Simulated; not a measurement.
Computed order of ionisation of tin. At each step one electron was removed from each of the four highest sub-shells of the ion before, moves of one valence electron (up to charge 6) and the configuration listed by NIST were tried, and the lowest configuration was kept. All-electron calculation, scalar-relativistic Kohn-Sham, BLYP, spin-polarised, spherical densities, finite nucleus; Fermi nuclear charge, rms radius of each element as measured or else 0.836 A^(1/3) + 0.57 fm. Program: a radial shooting solver on a logarithmic mesh with Libxc functionals. Open shells are filled with parallel spins first.

| species | lowest configuration found | NIST configuration | margin to the next tried (eV) | IE (eV) | NIST IE (eV) | kind |
|---|---|---|---|---|---|---|
| Sn | [Kr] 4d10 5s2 5p2 | same | 5.589 | 7.109 | 7.344 | exp. |
| Sn+ | [Kr] 4d10 5s2 5p1 | same | 6.489 | 14.133 | 14.633 | exp. |
| Sn2+ | [Kr] 4d10 5s2 | same | 7.627 | 30.854 | 30.506 | exp. |
| Sn3+ | [Kr] 4d10 5s1 | same | 9.224 | 41.611 | 40.74 | exp. |
| Sn4+ | [Kr] 4d10 | same | 21.777 | 76.632 | 77.03 | exp. |
| Sn5+ | [Kr] 4d9 | same | 26.603 | 95.517 | 94 | theory |
| Sn6+ | [Kr] 4d8 | same | 31.586 | 115.30 | 113 | theory |
| Sn7+ | [Kr] 4d7 | same | 67.349 | 135.88 | 135 | theory |
| Sn8+ | [Kr] 4d6 | same | 68.329 | 157.22 | 156 | theory |
| Sn9+ | [Kr] 4d5 | same | 69.271 | 185.48 | 184 | theory |
| Sn10+ | [Kr] 4d4 | same | 63.919 | 208.97 | 208 | theory |
| Sn11+ | [Kr] 4d3 | same | 65.710 | 233.10 | 232 | theory |
| Sn12+ | [Kr] 4d2 | same | 67.616 | 257.83 | 258 | theory |
| Sn13+ | [Kr] 4d1 | same | 69.675 | 283.07 | 282 | theory |

Reference values: NIST Atomic Spectra Database (exp. = measured, semi-emp. = semi-empirical, theory = theoretical value adopted there). Open shells are spherical and high-spin; term and fine-structure splittings are not resolved. Spin-orbit splitting is averaged out at the scalar-relativistic level.

Time and hardware: 15 timed runs behind this needed 0.16 to 3 s of wall time each (median 0.18 s), on one thread (processor not recorded).
